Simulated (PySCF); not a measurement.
One of the candidates below gave these computed data.

All candidates are C4H8FNSi2.

| technique | computed result |
| --- | --- |
| Polarisability | 100.6 au [wB97X-D/def2-SVPD] |
| Rotational structure | rotational constants A, B, C: 2.303, 0.958, 0.817 GHz [PBE0-D3(BJ)/def2-SVP] |
| Dipole | 2.36 D [wB97X-D/def2-SVPD] |
| UV, first state | lowest singlet excitation: 5.94 eV (209 nm, f = 0.000) [TDDFT wB97X-D/def2-SVPD] |
| UV, strongest line | among the 6 lowest singlet transitions: S6 at 7.33 eV (169 nm, f = 0.020) [TDDFT wB97X-D/def2-SVPD] |

The electronic properties come from PySCF, for the isolated species, density fitting. Levels stand in brackets. One conformer (not necessarily the lowest) at the PBE0-D3(BJ)/def2-SVP geometry, without solvent, vibrations or thermal averaging.

Question: Which candidate is it?
A. `N#C[C@@H]1C[SiH2][SiH2][C@@H]1F`
B. `C#C[Si@@H]1C[C@@H](F)[SiH2]N1`
C. `N#C[C@@H]1C[SiH2][SiH2][C@H]1F`
D. `N#C[C@@H]1[SiH2][SiH2]C[C@@H]1F`

Answer: B. It is `C#C[Si@@H]1C[C@@H](F)[SiH2]N1`. Numbering: `[CH:1]#[C:2][Si@@H:3]1[CH2:4][C@@H:5]([F:6])[SiH2:7][NH:8]1`. Its formula, C4H8FNSi2, gives 3 degrees of unsaturation: 1 ring and 2 π bonds in the structure found. The optimised geometry has point group C1 and is an asymmetric top.

The others, at the same levels:
- `N#C[C@@H]1C[SiH2][SiH2][C@H]1F` fails: its computed lowest singlet excitation is 6.49 eV (191 nm, f = 0.016) (against 5.94 eV), strongest line among the 6 lowest singlet transitions is S4 at 7.60 eV (163 nm, f = 0.196) (against S6 at 7.33 eV) and static isotropic polarisability is 102.3 au (against 100.6 au).
- `N#C[C@@H]1[SiH2][SiH2]C[C@@H]1F` fails: its computed lowest singlet excitation is 6.73 eV (184 nm, f = 0.070) (against 5.94 eV), strongest line among the 6 lowest singlet transitions is S5 at 7.70 eV (161 nm, f = 0.163) (against S6 at 7.33 eV) and static isotropic polarisability is 104.2 au (against 100.6 au).
- `N#C[C@@H]1C[SiH2][SiH2][C@@H]1F` fails: its computed lowest singlet excitation is 6.62 eV (187 nm, f = 0.022) (against 5.94 eV), strongest line among the 6 lowest singlet transitions is S4 at 7.61 eV (163 nm, f = 0.228) (against S6 at 7.33 eV) and static isotropic polarisability is 104.5 au (against 100.6 au).

Wall times with 16 atoms in the input: TDDFT wB97X-D/def2-SVPD (4 runs), 39 to 73 s each; PBE0-D3(BJ)/def2-SVP geometry optimisation, 72 s. They ran on one thread of Intel Xeon 6975P-C or Intel Xeon Platinum 8488C (where recorded). The times give a sense of scale, and aren't a controlled comparison. Some hosts were shared with other jobs, which can slow a run.
